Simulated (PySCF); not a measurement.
**`O=C[C@]12CCC[C@H]1C2`, C7H10O**

Geometry:
| atom | x (Å) | y (Å) | z (Å) |
| --- | --- | --- | --- |
| O1 | -1.359 | 2.683 | -0.685 |
| C2 | -1.591 | 1.519 | -0.481 |
| C3 | -0.641 | 0.542 | 0.049 |
| C4 | 0.762 | 0.997 | 0.401 |
| C5 | 1.622 | -0.273 | 0.356 |
| C6 | 0.925 | -1.213 | -0.638 |
| C7 | -0.540 | -0.850 | -0.565 |
| C8 | -1.159 | -0.682 | 0.775 |
| H9 | -2.590 | 1.088 | -0.704 |
| H10 | 1.086 | 1.722 | -0.348 |
| H11 | 0.801 | 1.483 | 1.376 |
| H12 | 1.660 | -0.735 | 1.343 |
| H13 | 2.646 | -0.057 | 0.056 |
| H14 | 1.287 | -1.034 | -1.652 |
| H15 | 1.100 | -2.262 | -0.395 |
| H16 | -1.166 | -1.126 | -1.401 |
| H17 | -0.623 | -1.002 | 1.653 |
| H18 | -2.231 | -0.792 | 0.852 |

The calculation used TDDFT wB97X-D/def2-SVPD circular dichroism and optical rotation, one conformer, gas phase in PySCF. Geometry: GFN2-xTB.

The molecule is flexible and this is one conformer; a measurement averages over conformers.

Task: Assign R or S to each stereocentre.

Result: C3 S, C7 S.

Task: Which excitations and rotatory strengths does the calculation give?

Result: Rotatory strengths R in 10⁻⁴⁰ esu² cm², velocity form and length form (origin at the centre of mass); f in length form.
| state | E (eV) | λ (nm) | f | R (velocity) | R (length) | main |
| --- | --- | --- | --- | --- | --- | --- |
| 1 | 4.46 | 278 | 0.0003 | -5.4 | -5.2 | HOMO→LUMO 0.93 |
| 2 | 6.90 | 180 | 0.246 | +30.2 | +30.2 | HOMO−1→LUMO 0.91 |
| 3 | 7.33 | 169 | 0.005 | -3.4 | -3.3 | HOMO−2→LUMO 0.94 |
| 4 | 7.58 | 164 | 0.048 | +9.9 | +10.1 | HOMO→LUMO+1 0.46, HOMO→LUMO+2 0.26 |
| 5 | 8.23 | 151 | 0.011 | +3.9 | +3.9 | HOMO−1→LUMO+1 0.67, HOMO→LUMO+1 0.09 |
| 6 | 8.38 | 148 | 0.072 | +4.8 | +4.9 | HOMO→LUMO+4 0.35, HOMO→LUMO+5 0.24 |
| 7 | 8.50 | 146 | 0.016 | +19.6 | +19.5 | HOMO−4→LUMO 0.29, HOMO→LUMO+3 0.29 |
| 8 | 8.51 | 146 | 0.018 | -6.9 | -6.7 | HOMO→LUMO+3 0.28, HOMO−1→LUMO+1 0.18 |
| 9 | 8.56 | 145 | 0.003 | -6.2 | -5.7 | HOMO−4→LUMO 0.41, HOMO→LUMO+1 0.09 |
| 10 | 8.74 | 142 | 0.001 | -4.3 | -3.8 | HOMO−1→LUMO+3 0.34, HOMO−1→LUMO+2 0.34 |
| 11 | 8.87 | 140 | 0.036 | -3.6 | -3.6 | HOMO−3→LUMO 0.64, HOMO−2→LUMO+1 0.11 |
| 12 | 8.91 | 139 | 0.008 | +1.2 | +1.6 | HOMO−2→LUMO+1 0.22, HOMO−3→LUMO 0.21 |
| 13 | 9.01 | 138 | 0.030 | +3.0 | +4.1 | HOMO−1→LUMO+3 0.36, HOMO−2→LUMO+1 0.19 |
| 14 | 9.07 | 137 | 0.016 | -4.4 | -5.1 | HOMO−1→LUMO+4 0.54, HOMO−5→LUMO 0.17 |
| 15 | 9.11 | 136 | 0.009 | -11.8 | -11.9 | HOMO−5→LUMO 0.75 |
| 16 | 9.15 | 136 | 0.009 | -1.4 | -1.5 | HOMO−6→LUMO 0.51, HOMO−4→LUMO 0.16 |

Among the states computed, the strongest CD band (largest |R|) is state 2. The largest dissymmetry factor in size, g = 4R/(D+G), with D and G the electric and magnetic dipole strengths, is -0.099 for state 1 (velocity form, f = 0.0004), among bands with |R| over 0.5. The mirror image has the same energies and oscillator strengths and all R with the opposite sign.

Timing: the PySCF run behind this (18 atoms in its input) took 2.2 min of wall time on one thread of Arm Neoverse V2, with a peak memory of 1.1 GiB. The host was shared with other jobs.
